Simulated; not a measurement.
Species: Bh2+. Configuration: [Rn] 5f14 6d3 7s2 (not the ground configuration).

All-electron calculation, scalar-relativistic Kohn-Sham, BLYP, spin-polarised, spherical densities, point nucleus; open shells are filled with parallel spins first (spin-orbit coupling, left out, can overturn this in heavy ions). Program: a radial shooting solver on a logarithmic mesh with Libxc functionals.

Energy parts (Ry):
| part | energy |
|---|---|
| total | -83139.7242 |
| kinetic | 107319.3782 |
| electron-nucleus | -219058.9249 |
| Hartree | 29854.4773 |
| exchange-correlation | -1254.6549 |

Orbitals (lengths in bohr, moments of r in powers of bohr; <r^-3> diverges for s and p1/2; r(90%) holds 90 % of the orbital's charge):
orbital  occ.  eigenvalue (Ry)      <r^2>  <r^-3>  r(90%)
1s down     1        -12555.66  0.0001632       -  0.0201
1s up       1        -12555.66  0.0001632       -  0.0201
2s up       1        -2501.097   0.002391       -  0.0704
2s down     1        -2501.091   0.002391       -  0.0704
2p up       3        -1927.815   0.002397   93490  0.0725
2p down     3        -1927.810   0.002397   93490  0.0725
3s up       1        -662.0094    0.01549       -   0.171
3s down     1        -662.0074    0.01549       -   0.171
3p up       3        -508.2274    0.01808   24130   0.187
3p down     3        -508.2254    0.01808   24130   0.187
3d up       5        -407.7837    0.01533    2257   0.177
3d down     5        -407.7796    0.01533    2257   0.177
4s up       1        -184.7771    0.06955       -   0.355
4s down     1        -184.7722    0.06955       -   0.355
4p up       3        -135.0332    0.08633    6853   0.397
4p down     3        -135.0288    0.08633    6853   0.397
4d up       5        -96.76737    0.09309   600.3   0.419
4d down     5        -96.76212    0.09309   600.3   0.419
4f up       7        -59.87496    0.08549   140.3   0.415
4f down     7        -59.86998    0.08549   140.3   0.415
5s up       1        -46.47429     0.2740       -   0.696
5s down     1        -46.46221     0.2740       -   0.696
5p up       3        -30.19703     0.3641    1880   0.807
5p down     3        -30.18651     0.3641    1880   0.807
5d up       5        -16.60876     0.4778   142.1   0.938
5d down     5        -16.59833     0.4774   142.2   0.938
6s up       1         -8.75639      1.226       -    1.48
6s down     1         -8.70328      1.217       -    1.48
6p up       3         -4.73590      1.960   326.0    1.89
6p down     3         -4.63636      1.940   332.5    1.88
5f up       7         -4.16876     0.8141   21.50    1.28
5f down     7         -4.14218     0.8044   21.65    1.27
7s up       1         -1.77996      7.067       -    3.59
6d up       3         -1.72074      4.264   13.30    2.88
7s down     1         -1.68397      7.372       -    3.68
6d down     0         -1.59701      4.402   13.18    2.94

The highest occupied level is 7s down at -22.912 eV. The density falls to 0.001 e/bohr^3 at r = 4.12 bohr.

The run behind this took 0.51 s of wall time on one thread (processor not recorded).
